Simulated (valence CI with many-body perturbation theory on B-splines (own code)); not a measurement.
Results of a calculation; reference values are marked as such.
## Sensitivity of CI+MBPT for Th XIX

Level of theory: relativistic CI+MBPT: four valence electrons over a frozen Dirac-Fock core [Xe] 4f14, a basis of 6 s, 6 p, 5 d, 5 f, 1 g functions for each j, with the one-electron correlation potential Σ1, the two-electron term Σ2, the three-electron term Σ3, Breit, model QED; selected CI, second order for the rest, scaled by the run's own slope (own B-spline code, finite nucleus).

No measured spectrum was set against this ion. As an estimate, terms of the open shell hold to 2 to 4 % of their energy, and close levels can change places. Only levels of the ground parity were solved; by the run's estimate the other parity begins above the list, which can be wrong where configurations are misplaced.

The reference run has the lowest level (5d3/2^4) J=0 and an ionisation energy of 425.559 eV. Its largest variational space holds 9189 state functions.

Levels are named by their leading jj configuration (3d3/2^4 stands for four electrons in 3d with j = 3/2), which in mixed levels can hold well under half, so a name can repeat and another be missing. Letters in brackets count levels of one name in rising energy.

Changed runs:
A. scale of Σ1 1 → 0; scale of Σ2 1 → 0; three-electron term on → off; shift of the energy in Σ1 (hartree) 0 → 5.378
B. hole-hole ladder in Σ2 on → off
C. highest l in the core sums 6 → 4
D. correlating orbitals by l 3 3 3 3 1 → 0 0 0 0 0 (bad on purpose)

Excitation energies of the reference run in cm⁻¹, and shifts in cm⁻¹:

```
                    Level  Reference       A       B       C       D
      (5d3/2^3 5d5/2) J=1      52921   -1650   -1093     +82    -532
      (5d3/2^3 5d5/2) J=2      73956   -1036    -952    +171     -18
      (5d3/2^3 5d5/2) J=4      74710    +174   -1416    +230    +366
      (5d3/2^3 5d5/2) J=3      80572    -215    -992    +237    +326
(5d3/2^2 5d5/2^2) J=0 [a]     122106   -3420    -664     +93    -423
(5d3/2^2 5d5/2^2) J=2 [a]     125614   -2268    -936    +169    +284
(5d3/2^2 5d5/2^2) J=4 [a]     127130   -1967   -2143    +248    -183
(5d3/2^2 5d5/2^2) J=3 [a]     129309   -1544   -1715    +272     +20
    (5d3/2^2 5d5/2^2) J=5     137837    -415   -2622    +373    +415
    (5d3/2^2 5d5/2^2) J=1     142347   -2493    -479    +193    +514
    (5d3/2^2 5d5/2^2) J=6     144025    +144   -3106    +439    +667
(5d3/2^2 5d5/2^2) J=3 [b]     150292    -586    -888    +343   +1012
   Ionisation energy (eV)    425.559  -3.594  -0.284  +0.173  -0.088
```

Cost: 5 timed runs behind this took 38 to 55 s of wall time each (median 53 s), on one thread of Arm Neoverse V2. The hosts were shared with other jobs, which can slow a run.
